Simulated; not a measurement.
Values are calculated unless marked as measured or tabulated.
The nuclear charge of the rutherfordium ion Rf2+ is varied continuously with 102 electrons held in [Rn] 5f14 7s2. Code: a radial shooting solver on a logarithmic mesh with Libxc functionals. Model: Dirac Kohn-Sham, PBE, spin-unpolarised, spherical densities, point nucleus. By the Hellmann-Feynman theorem dE/dZ = E(electron-nucleus)/Z, the electronic potential at the nucleus.

| Z | E (hartree) | E(electron-nucleus)/Z (hartree) | HOMO | e(HOMO) (eV) | <r> HOMO (bohr) |
|---|---|---|---|---|---|
| 103.5 | -38279.2984 | -992.891 | 7s1/2 | -15.731 | 2.987 |
| 103.75 | -38528.1437 | -997.876 | 7s1/2 | -17.988 | 2.904 |
| 104 | -38778.2391 | -1002.89 | 7s1/2 | -20.326 | 2.829 |
| 104.25 | -39029.5925 | -1007.94 | 7s1/2 | -22.742 | 2.760 |
| 104.5 | -39282.2119 | -1013.02 | 7s1/2 | -25.233 | 2.696 |
| 104.75 | -39536.1055 | -1018.13 | 7s1/2 | -27.797 | 2.637 |
| 105 | -39791.2819 | -1023.28 | 7s1/2 | -30.433 | 2.581 |

The central difference of E at Z = 104 is -1002.897 hartree, to compare with the third column; the second derivative is -20.1 hartree.

Run times: 7 timed runs behind this needed 0.29 to 0.3 s of wall time each (median 0.29 s), on one thread (processor not recorded).
